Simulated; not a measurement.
## One elementary step

Start structure (CH8O2Si, singlet), relaxed at PBE0-D4/def2-TZVP:

```xyz
12
angstrom
Si -0.9645 0.0572 0.7891
C 0.0355 -1.5052 1.0030
H -1.8780 -0.1335 -0.3805
H -1.7904 0.2956 2.0009
O -0.0346 1.3919 0.5925
H 1.8570 0.9314 -2.2237
O 1.1331 1.5105 -1.9747
H 0.7102 -1.4223 1.8585
H -0.6238 -2.3619 1.1705
H 0.6373 -1.7155 0.1147
H 0.4211 1.4860 -0.2579
H 0.4969 1.4659 -2.6925
```

The step: CH₆OSi ([CH3][SiH2][OH]) + H₂O → SiH₄O₂ ([OH][SiH2][OH]) + CH₄; bonds formed: Si1–O7, C2–H6; bonds broken: Si1–C2, H6–O7. Program: an electronic-structure code. Basis: def2-TZVPP and def2-QZVPP. Cores are frozen in the correlated methods. Extrapolation: Hartree–Fock as exp(−7.88 √X), correlation as X^−2.97. Energies below are by CCSD(T) at an estimated basis limit (MP2 extrapolated from triple and quadruple zeta, plus CCSD(T) − MP2 in triple zeta).

**Question.** What are the electronic barrier and the energy of the step, from the start structure to the end structure? (To be estimated.)

**Answer.** The calculation gives: Barrier 2.089 eV; step energy -0.926 eV (downhill); reverse barrier, their difference, 3.015 eV. Barrier and step energy count from the start structure, the reverse barrier from the end structure.

The saddle point: One imaginary mode of 1252i cm⁻¹.
```tsv
pair	start (Å)	saddle (Å)	end (Å)
Si1–O7	3.76	1.93	1.64
C2–H6	4.43	1.35	1.09
Si1–C2	1.87	2.16	3.82
H6–O7	0.96	1.26	2.84
```

Zero-point energy (harmonic, PBE0-D4): ZPE is 2.492 eV at the start and 2.444 eV at the saddle, so the barrier goes from 2.089 to 2.041 eV.

T1 diagnostic: at most 0.012.

Labels in which every atom is bracketed show which atoms are joined, not bond orders.

For scale, one of the runs: CCSD(T)/def2-TZVPP, 247 basis functions, launched by `dft run in.yaml --threads 4 --pin off --events-out ev --progress --plain --max-ram 9574MiB`. Hardware: 4 CPU threads of an Arm Neoverse V1, shared host. Wall time 2.1 min; peak host memory 5.2 GiB.
